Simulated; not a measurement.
Reactions of C3H7BO2 (`BC=C(O)OC`).

Calculated with an electronic-structure code (gas phase, PBE0-D4/def2-TZVP geometries, no zero-point term in ΔE). CCSD(T)/CBS adds triple-zeta CCSD(T) − MP2 to the extrapolated MP2 energy (def2 sets, frozen cores). This one scheme is used for every species, atoms too. Double bonds are as drawn, so ΔE can hold a change between cis and trans. Functionals use def2-TZVPP. Open shells (•) are unrestricted, without spin–orbit coupling. Spin–orbit coupling would lower the free atoms: a little for B, C, O. Each species was taken in one conformer, which may not be the lowest.

```tsv
reaction	MP2/CBS(def2) (kJ/mol)	ωB97X-V (kJ/mol)
`B/C=C(/O)OC` + H–F → `B/C=C(/O)F` + CH₃OH	20	5
`B/C=C(/O)OC` + H₂ → `C=C(O)OC` + BH₃	21	16
`B/C=C(/O)OC` → B• + 3 C• + 7 H• + 2 O•	5286	5191
`B/C=C(/O)OC` + `CNCN` → `BN(C)CN` + `C=C(O)OC`	-129	-123
`B/C=C(/O)OC` + `N[SiH3]` → `BN[SiH3]` + `C=C(O)OC`	-111	-109
`B/C=C(/O)OC` → `CBOC(C)=O`	-288	-285
`B/C=C(/O)OC` + `BC(C)F` → `BC(B)(C)F` + `C=C(O)OC`	22	28
`B/C=C(/O)OC` + `N=C=O` → `BN=C=O` + `C=C(O)OC`	-83	-80
`B/C=C(/O)OC` + H₂ → `B/C=C/O` + CH₃OH	-67	-60
`B/C=C(/O)OC` → `CCBC(=O)O`	-145	-143
```

Give the CCSD(T)/CBS values in the same order. (Estimate.)

The calculation gave: 14, 15, 5168, -129, -112, -285, 26, -82, -69, -142 kJ/mol.

Largest T1 diagnostic: 0.018, for `N=C=O`.

Wall-clock times of runs on species here: CCSD(T)/def2-TZVPP single point (18 runs), 0.1 s to 8.4 min each. They ran on 2 to 4 threads of various AMD EPYC, Arm Neoverse and Intel Xeon processors (where recorded), plus one NVIDIA H100 GPU for one of the runs. Some shared hosts and GPUs; development build.
